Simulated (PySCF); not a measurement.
Br3Sb, singlet, geometry from GFN2-xTB (core potentials on Sb). Base run: DF-HF/def2-SVP run with PySCF.

The PySCF input:
```python
from pyscf import gto, scf

mol = gto.M(
    atom='''
Sb   -0.004140   -0.010644    0.885161
Br    0.534811   -2.115639   -0.452946
Br    1.572372    1.526862   -0.404293
Br   -2.101151    0.604288   -0.432567
''',
    basis='def2-svp',
    ecp={'Sb': 'def2-svp'},
    charge=0,
    spin=0,
    verbose=4,
)

mf = scf.RHF(mol)
mf = mf.density_fit(auxbasis='def2-universal-jkfit')
mf.kernel()
```

Each row names what was changed in the base input (with any setting that the change needs). Open shells are run unrestricted (UHF) unless the row says otherwise.

```csv
change,ΔE vs base (eV),<S^2>,SCF cycles,dipole (D),outcome
base,0.00,0.000,11,3.29,converged
charge = 0; multiplicity = 3,___,___,30,___,converged
charge = 1; multiplicity = 4,-,-,50,-,not converged
reference = unrestricted,0.00,0.000,13,3.29,converged
charge = -1; multiplicity = 2,-,-,50,-,not converged
charge = 0; multiplicity = 3; reference = restricted open-shell,___,2.000,27,___,converged
charge = 1; multiplicity = 2,9.79,0.847,17,-,converged
charge = 2; multiplicity = 1,27.85,0.000,12,-,converged
charge = 0; multiplicity = 5,7.76,6.037,46,4.52,converged
```

### Question
Complete the blanks.

### Answer

- charge = 0; multiplicity = 3, ΔE vs base (eV): 3.90
- charge = 0; multiplicity = 3, <S^2>: 2.025
- charge = 0; multiplicity = 3, dipole (D): 2.69
- charge = 0; multiplicity = 3; reference = restricted open-shell, ΔE vs base (eV): 4.06
- charge = 0; multiplicity = 3; reference = restricted open-shell, dipole (D): 2.73

Open shells are given as the SCF converged; they aren't shown to be the lowest states, and a large step between rows can be another state.

All states are at the same geometry, so the differences are vertical. Another spin state of an ion may lie lower. Anions depend strongly on diffuse functions, and one that lies above the neutral species isn't bound at this level. A row whose <S^2> is well above S(S+1) is a mixture of spin states.
